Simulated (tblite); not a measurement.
Parent: `[CH3:1][N:2]([CH3:3])[SiH:4]([CH3:5])[N:6]([CH3:7])[CH3:8]` with C1–N2–Si4–C5 -173°, N2–Si4–N6–C7 -52°, C5H16N2Si.

Computed geometry: GFN2-xTB, gas phase. One conformer each, not checked by frequencies here.

```json
{"coordinate of the parent": "C1–N2", "value": "1.443 Å"}
{"coordinate of the parent": "N2–C3", "value": "1.440 Å"}
{"coordinate of the parent": "N2–Si4", "value": "1.723 Å"}
{"coordinate of the parent": "Si4–C5", "value": "1.904 Å"}
{"coordinate of the parent": "Si4–N6", "value": "1.728 Å"}
{"coordinate of the parent": "N6–C7", "value": "1.442 Å"}
{"coordinate of the parent": "N6–C8", "value": "1.438 Å"}
{"coordinate of the parent": "C1–N2–C3", "value": "111.8°"}
{"coordinate of the parent": "C1–N2–Si4", "value": "120.2°"}
{"coordinate of the parent": "C3–N2–Si4", "value": "122.2°"}
{"coordinate of the parent": "N2–Si4–C5", "value": "108.2°"}
{"coordinate of the parent": "N2–Si4–N6", "value": "104.7°"}
{"coordinate of the parent": "C5–Si4–N6", "value": "115.4°"}
{"coordinate of the parent": "Si4–N6–C7", "value": "121.1°"}
{"coordinate of the parent": "Si4–N6–C8", "value": "121.0°"}
{"coordinate of the parent": "C7–N6–C8", "value": "112.1°"}
```

Problem. How does the shared frame change in `[CH3:1][NH:2][SiH:3]([N:4]([CH3:5])[CH3:6])[N:7]([CH3:8])[CH3:9]` with C1–N2–Si3–N4 -174°, N2–Si3–N4–C5 62°, N2–Si3–N7–C8 -158°, C5H17N3Si? Atoms pair as C1 = C6, N2 = N4, C3 = C5, Si4 = Si3, N6 = N7, C7 = C9, C8 = C8 (parent first).

Solution. 
| parent | relative | value in the relative | change |
| --- | --- | --- | --- |
| C1–N2 | C6–N4 | 1.439 Å | -0.004 |
| N2–C3 | N4–C5 | 1.440 Å | 0.000 |
| N2–Si4 | N4–Si3 | 1.727 Å | +0.004 |
| Si4–N6 | Si3–N7 | 1.718 Å | -0.010 |
| N6–C7 | N7–C9 | 1.439 Å | -0.003 |
| N6–C8 | N7–C8 | 1.436 Å | -0.002 |
| C1–N2–C3 | C6–N4–C5 | 111.9° | +0.1 |
| C1–N2–Si4 | C6–N4–Si3 | 120.6° | +0.4 |
| C3–N2–Si4 | C5–N4–Si3 | 122.0° | -0.2 |
| N2–Si4–N6 | N4–Si3–N7 | 114.2° | +9.5 |
| Si4–N6–C7 | Si3–N7–C9 | 122.6° | +1.5 |
| Si4–N6–C8 | Si3–N7–C8 | 122.8° | +1.8 |
| C7–N6–C8 | C9–N7–C8 | 112.8° | +0.7 |

Of the parent's bonds, Si4–N6 changes most (-0.010 Å). Bonds of the relative outside the shared frame: C1–N2 1.441, N2–Si3 1.720 Å. Point group C1 → C1.

Time and hardware: of two timed runs behind this (GFN2-xTB geometry optimisation; inputs of 24 to 26 atoms), the shorter took 1.4 s of wall time and the longer 1.9 s, on one thread of Arm Neoverse V2. The hosts were shared, so the times are rough.
